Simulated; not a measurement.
The numbers below are computed, except where a source is named.
Pu+, configuration [Rn] 5f6 7s1 (the NIST ground configuration).

Level of theory: Dirac Kohn-Sham, PBEsol, spin-unpolarised, spherical densities, finite nucleus; open shells fill j = l - 1/2 first; Fermi nuclear charge, rms radius 5.8948 fm (a radial shooting solver on a logarithmic mesh with Libxc functionals).

Energy parts (eV):
part                       energy
total                  -807154.42
kinetic                 998448.13
electron-nucleus      -2092187.62
Hartree                 299940.45
exchange-correlation    -13355.39

Orbitals (lengths in bohr, moments of r in powers of bohr; <r^-3> diverges for s and p1/2; r(max) is where P^2 peaks; r(90%) holds 90 % of the orbital's charge):
| orbital | occ. | eigenvalue (eV) | <r^-3> | r(max) | r(90%) | small-component weight |
|---|---|---|---|---|---|---|
| 1s1/2 | 2 | -121835.8 | - | 0.007820 | 0.0246 | 1.34e-01 |
| 2s1/2 | 2 | -22946.31 | - | 0.04701 | 0.0867 | 3.17e-02 |
| 2p1/2 | 2 | -22171.86 | - | 0.03331 | 0.0749 | 3.19e-02 |
| 2p3/2 | 4 | -17913.23 | 38210 | 0.04251 | 0.0889 | 2.67e-02 |
| 3s1/2 | 2 | -5835.061 | - | 0.1328 | 0.211 | 1.09e-02 |
| 3p1/2 | 2 | -5476.046 | - | 0.1227 | 0.203 | 1.09e-02 |
| 3p3/2 | 4 | -4489.377 | 9564 | 0.1409 | 0.229 | 9.36e-03 |
| 3d3/2 | 4 | -3914.209 | 1706 | 0.1081 | 0.204 | 9.26e-03 |
| 3d5/2 | 6 | -3716.295 | 1296 | 0.1130 | 0.211 | 8.88e-03 |
| 4s1/2 | 2 | -1507.406 | - | 0.2952 | 0.443 | 3.99e-03 |
| 4p1/2 | 2 | -1343.354 | - | 0.2907 | 0.445 | 3.90e-03 |
| 4p3/2 | 4 | -1083.229 | 2553 | 0.3259 | 0.497 | 3.31e-03 |
| 4d3/2 | 4 | -820.3579 | 429.4 | 0.3132 | 0.503 | 3.10e-03 |
| 4d5/2 | 6 | -772.8187 | 317.2 | 0.3233 | 0.519 | 2.96e-03 |
| 4f5/2 | 6 | -426.8503 | 79.38 | 0.2734 | 0.523 | 2.62e-03 |
| 4f7/2 | 8 | -414.2298 | 74.08 | 0.2778 | 0.530 | 2.56e-03 |
| 5s1/2 | 2 | -340.3745 | - | 0.6098 | 0.904 | 1.31e-03 |
| 5p1/2 | 2 | -275.3872 | - | 0.6257 | 0.945 | 1.22e-03 |
| 5p3/2 | 4 | -212.1334 | 617.8 | 0.6981 | 1.06 | 1.01e-03 |
| 5d3/2 | 4 | -116.5513 | 86.48 | 0.7506 | 1.21 | 8.08e-04 |
| 5d5/2 | 6 | -107.1600 | 62.84 | 0.7742 | 1.25 | 7.62e-04 |
| 6s1/2 | 2 | -54.5847 | - | 1.298 | 2.03 | 3.12e-04 |
| 6p1/2 | 2 | -35.9131 | - | 1.417 | 2.31 | 2.46e-04 |
| 6p3/2 | 4 | -26.0758 | 90.49 | 1.624 | 2.69 | 1.82e-04 |
| 7s1/2 | 1 | -8.8889 | - | 3.311 | 5.44 | 4.27e-05 |
| 5f5/2 | 6 | -8.2506 | 6.745 | 0.9867 | 2.32 | 3.32e-04 |
| 5f7/2 | 0 | -7.2466 | 6.018 | 1.008 | 2.45 | 3.12e-04 |

The highest occupied level is 5f5/2 at -8.251 eV. Summed over all electrons, <r^2> = 73.94 bohr^2, which gives a Langevin (diamagnetic) susceptibility term of -58.6 x 10^-6 cm^3/mol. The density falls to 0.001 e/bohr^3 at r = 4.58 bohr.

The run behind this needed 0.37 s (wall time) on one thread of Intel Xeon Platinum 8259CL. The host was shared with other jobs.
